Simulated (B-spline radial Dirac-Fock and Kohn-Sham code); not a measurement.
X-ray scattering factor of Db³³⁺

System: Db³³⁺, configuration [Xe] 4f14 5d4 (predicted ground configuration).

The run's input, task.json:

```json
{"items": [{
  "Z": 105,
  "q": 33,
  "cfg": [[1, 0, 2], [2, 0, 2], [2, 1, 6], [3, 0, 2], [3, 1, 6], [3, 2, 10], [4, 0, 2], [4, 1, 6], [4, 2, 10], [4, 3, 14], [5, 0, 2], [5, 1, 6], [5, 2, 4]],
  "A": 268,
  "rrms": 5.9599,
  "do": ["scatter"],
  "s": [0.0, 0.09, 0.11, 0.14, 0.17, 0.2, 0.25, 0.31, 0.37, 0.46, 0.56, 0.68, 0.84, 1.02, 1.25, 1.53, 1.87, 2.29, 2.8, 3.43, 4.2, 5.13, 6.28],
  "pz": [0, 0.1, 0.2, 0.3, 0.4, 0.5, 0.6, 0.8, 1.0, 1.2, 1.4, 1.6, 1.8, 2.0, 2.5, 3.0, 4.0, 5.0, 7.0, 10.0, 15.0, 20.0, 30.0, 40.0, 60.0, 100.0],
  "hv_scatter": [1000, 8047.8, 17479.3, 20000, 30000, 50000, 200000, 500000]
}]}
```

Command: `python xray_run.py task.json out`

Calculated with a B-spline atomic structure program, using relativistic Hartree-Fock (Dirac-Fock) wave functions, averaged over the configuration. f₀ is the Fourier transform of the spherical electron density, S the Waller-Hartree incoherent function, and s = sin θ/λ. The electron scattering factor follows from the Mott-Bethe formula f_e = 0.023934 Å⁻¹·(Z − f₀)/s².

```
s (Å⁻¹)      f₀       S  f_e (Å)
      0  72.000   0.000        –
   0.09  71.569   0.355   98.782
   0.11  71.358   0.528   66.544
   0.14  70.966   0.846   41.560
   0.17  70.485   1.232   28.584
    0.2  69.919   1.680   20.990
   0.25  68.800   2.550   13.863
   0.31  67.193   3.759    9.416
   0.37  65.340   5.101    6.934
   0.46  62.205   7.261    4.841
   0.56  58.403   9.736    3.556
   0.68  53.685  12.676    2.656
   0.84  47.606  16.439    1.947
   1.02  41.526  20.414    1.460
   1.25  35.161  24.978    1.070
   1.53  29.185  29.614    0.775
   1.87  23.693  34.221    0.556
   2.29  18.838  39.122    0.393
    2.8  15.224  44.355    0.274
   3.43  12.727  49.725    0.188
    4.2  10.475  54.478    0.128
   5.13   8.082  58.301    0.088
   6.28   6.094  61.552    0.060
```

f₀ starts at the number of electrons, 72, and has fallen to half at s ≈ 1.22 Å⁻¹. The sum of ⟨r²⟩ over the electrons is 7.261 bohr². For an ion f_e diverges as s goes to zero, because of the net charge.
